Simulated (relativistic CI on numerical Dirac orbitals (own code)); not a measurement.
**Db³⁷⁺: sensitivity of the levels to the model**

Base calculation: Dirac-Coulomb-Breit CI, orbitals from a KLI potential per configuration, model QED (radiative potential, 1s self-energy scaled to tabulated hydrogen-like ionisation energies), unscaled Slater integrals.

Configuration list (outside the closed core [Kr] 4d10 4f14): 5s²5p⁶, 5s²5p⁵5d, 5s²5p⁵5f, 5s5p⁶5d, 5s²5p⁵5g, 5s5p⁶5f, 5s²5p⁵6s, 5s5p⁶5g, 5p⁶5d², 5p⁵5d³, 5p⁵5d²5f, 5p⁵5d²5g, 5p⁵5d²6s. Double excitations out of closed p, d and f shells are left out; levels of such configurations are missing from the list, as are those of other unlisted configurations, and high levels can miss mixing partners.

Variants: (1) valence Slater integrals scaled by 0.9; (2) QED terms removed; (3) non-relativistic limit. Shifts of the energy above 5s²5p⁶ ¹S0, in cm⁻¹, for the lowest level and the first level of each name with at least 55 % of one term (blank where a level changes its place among those of its configuration and J or its character, or is not in the variant):

| Level | Base | Δ(1) | Δ(2) | Δ(3) |
| --- | --- | --- | --- | --- |
| 5s²5p⁶ ¹S0 | 0 | 0 | 0 | 0 |
| 5s²5p⁵5d ³P°0 | 1112893 | +5845 | +2844 | -70574 |
| 5s²5p⁵5d ³P°1 | 1148050 | +3153 | +2826 | -105731 |
| 5s²5p⁵5d ³F°3 | 1162497 | +1043 | +2846 | -98182 |
| 5s²5p⁵5d ³F°4 | 1365579 | +3533 | +2402 | -301265 |
| 5s²5p⁵5d ³D°3 | 1416395 | -1751 | +2398 | -300934 |
| 5s²5p⁵5d ³F°2 | 2483538 | +2872 | +2992 |  |
| 5s²5p⁵5f ³D1 | 2833403 | +7269 | +3266 | -276733 |
| 5s²5p⁵5f ³D2 | 2869506 | +4064 | +3090 | -312836 |
| 5s²5p⁵5f ³G4 | 2883795 | +769 | +2890 | -326182 |
| 5s²5p⁵5f ³F3 | 2900613 | -725 | +2902 |  |
| 5s²5p⁵5f ³G5 | 2925543 | +2455 | +2687 | -367930 |
| 5s²5p⁵5f ³F4 | 2968918 | -1978 | +2684 |  |
| 5s²5p⁵5f ¹D2 | 2993189 | -4958 | +2773 |  |

At this charge energies of transitions that change n are usually good to better than 1 %, and those within a shell (Δn = 0) to a few per cent.

Ionisation energy from the two ground configurations alone: base 1391.63 eV.

LS names give the leading component of a level, which can be under half, so a name can repeat, a term be missing and a line seem to break the LS rules.

Cost: 4 timed runs behind this took 1.3 to 2.2 s of wall time each, on one thread of Arm Neoverse N1. The hosts were shared with other jobs, which can slow a run.
